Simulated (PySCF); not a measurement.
I2Sn, charge -1, doublet, at a GFN2-xTB geometry (such geometries of metal compounds can be far from the true shape) (a state made from the parent by changing its charge; the spin is typed, not shown lowest) (core potentials on I, Sn); M062X/def2-SVP, IEF-PCM(chloroform) (PySCF).

Here is a job for PySCF.
```python
from pyscf import gto, scf, dft, solvent

mol = gto.M(
    atom='''
Sn    0.034956    0.016413    1.211152
I     1.128029   -1.930600   -0.578273
I    -1.161007    1.915116   -0.564324
''',
    basis='def2-svp',
    ecp={'I': 'def2-svp', 'Sn': 'def2-svp'},
    charge=-1,
    spin=1,
    verbose=4,
)

mf = dft.UKS(mol)
mf.xc = 'm062x'
mf = mf.PCM()
mf.with_solvent.method = 'IEF-PCM'
mf.with_solvent.eps = 4.7113
mf.kernel()
```

The log (banner, timings and long lists left out):

```
PySCF version 2.14.0

[INPUT] verbose = 4
[INPUT] num. atoms = 3
[INPUT] num. electrons = 73
[INPUT] charge = -1
[INPUT] spin (= nelec alpha-beta = 2S) = 1
[INPUT] symmetry False subgroup None
[INPUT] Mole.unit = angstrom
[INPUT] Symbol           X                Y                Z      unit          X                Y                Z       unit  Magmom
[INPUT]  1 Sn     0.034956000000   0.016413000000   1.211152000000 AA    0.066057266410   0.031016074882   2.288745575219 Bohr   0.0
[INPUT]  2 I      1.128029000000  -1.930600000000  -0.578273000000 AA    2.131665870567  -3.648305256085  -1.092777595231 Bohr   0.0
[INPUT]  3 I     -1.161007000000   1.915116000000  -0.564324000000 AA   -2.193985258703   3.619044736773  -1.066417805519 Bohr   0.0

nuclear repulsion = 277.329282064069
number of shells = 30
number of NR pGTOs = 183
number of NR cGTOs = 78
basis = def2-svp
ecp = {'I': 'def2-svp', 'Sn': 'def2-svp'}

******** <class 'pyscf.solvent._attach_solvent.PCMUKS'> ********
method = PCMUKS
initial guess = minao
damping factor = 0
level_shift factor = 0
DIIS = <class 'pyscf.scf.diis.CDIIS'>
diis_start_cycle = 1
diis_space = 8
diis_damp = 0
SCF conv_tol = 1e-09
SCF conv_tol_grad = None
SCF max_cycles = 50
direct_scf = True
direct_scf_tol = 1e-13
number electrons alpha = 37  beta = 36
XC library pyscf.dft.libxc version 7.1.2
    S. Lehtola, C. Steigemann, M. J. T. Oliveira, and M. A. L. Marques,  SoftwareX 7, 1–5 (2018)
XC functionals = m062x
    Y. Zhao and D. G. Truhlar,  Theor. Chem. Acc. 120, 215 (2008)
    Y. Zhao and D. G. Truhlar,  Theor. Chem. Acc. 120, 215 (2008)
radial grids:
    Treutler-Ahlrichs [JCP 102, 346 (1995); DOI:10.1063/1.469408] (M4) radial grids

becke partition: Becke, JCP 88, 2547 (1988); DOI:10.1063/1.454033
pruning grids: <function nwchem_prune>
grids dens level: 3
symmetrized grids: False
atomic radii adjust function: <function treutler_atomic_radii_adjust>
small_rho_cutoff = 0
******** <class 'pyscf.solvent.pcm.PCM'> (In testing) ********

WARN: PCM is an experimental feature. It is still in testing.
Features and APIs may be changed in the future.

lebedev_order = 29 (302 grids per sphere)
eps = 4.7113
frozen = False
Set gradient conv threshold to 3.16228e-05
tot grids = 65880
PCM E_diel = -1.49018137028435
Solvent Energy = -1.49018137028435
init E= -724.561137943674

PCM E_diel = -0.0991806950238634
Solvent Energy = -0.0991806950238634
cycle= 1 E= -806.695077825203  delta_E= -82.1  |g|= 2.81  |ddm|= 9.29

PCM E_diel = -0.127219400592761
Solvent Energy = -0.127219400592761
cycle= 2 E= -808.192888018616  delta_E= -1.5  |g|= 1.87  |ddm|= 7.52
PCM E_diel = -0.0609541075090483
Solvent Energy = -0.0609541075090483
cycle= 3 E= -809.683818153238  delta_E= -1.49  |g|= 0.233  |ddm|= 2.86
PCM E_diel = -0.0577923686267577
Solvent Energy = -0.0577923686267577
cycle= 4 E= -809.717471626845  delta_E= -0.0337  |g|= 0.097  |ddm|= 0.652
PCM E_diel = -0.0577499670750588
Solvent Energy = -0.0577499670750588
cycle= 5 E= -809.723520436616  delta_E= -0.00605  |g|= 0.0167  |ddm|= 0.18
PCM E_diel = -0.0580107423069413
Solvent Energy = -0.0580107423069413
cycle= 6 E= -809.723963191987  delta_E= -0.000443  |g|= 0.00616  |ddm|= 0.0548
PCM E_diel = -0.0579787952168603
Solvent Energy = -0.0579787952168603
cycle= 7 E= -809.724028346702  delta_E= -6.52e-05  |g|= 0.00178  |ddm|= 0.0202
PCM E_diel = -0.0579956646868346
Solvent Energy = -0.0579956646868346
cycle= 8 E= -809.724039260885  delta_E= -1.09e-05  |g|= 0.000789  |ddm|= 0.00977
PCM E_diel = -0.0579953408228429
Solvent Energy = -0.0579953408228429
cycle= 9 E= -809.724042752163  delta_E= -3.49e-06  |g|= 0.000385  |ddm|= 0.00646
PCM E_diel = -0.0579982986203488
Solvent Energy = -0.0579982986203488
cycle= 10 E= -809.724043650265  delta_E= -8.98e-07  |g|= 0.000135  |ddm|= 0.00417
PCM E_diel = -0.0579974592265573
Solvent Energy = -0.0579974592265573
cycle= 11 E= -809.724043721146  delta_E= -7.09e-08  |g|= 2.65e-05  |ddm|= 0.00134
PCM E_diel = -0.0579977099382126
Solvent Energy = -0.0579977099382126
cycle= 12 E= -809.724043722921  delta_E= -1.78e-09  |g|= 6.37e-06  |ddm|= 0.00016
PCM E_diel = -0.0579977238551541
Solvent Energy = -0.0579977238551541
cycle= 13 E= -809.724043723019  delta_E= -9.8e-11  |g|= 2.74e-06  |ddm|= 2.66e-05
PCM E_diel = -0.0579977174109599
Solvent Energy = -0.0579977174109599
Extra cycle  E= -809.724043723032  delta_E= -1.27e-11  |g|= 1.59e-06  |ddm|= 9.97e-06
converged SCF energy = -809.724043723032  <S^2> = 0.76022522  2S+1 = 2.0101992
```
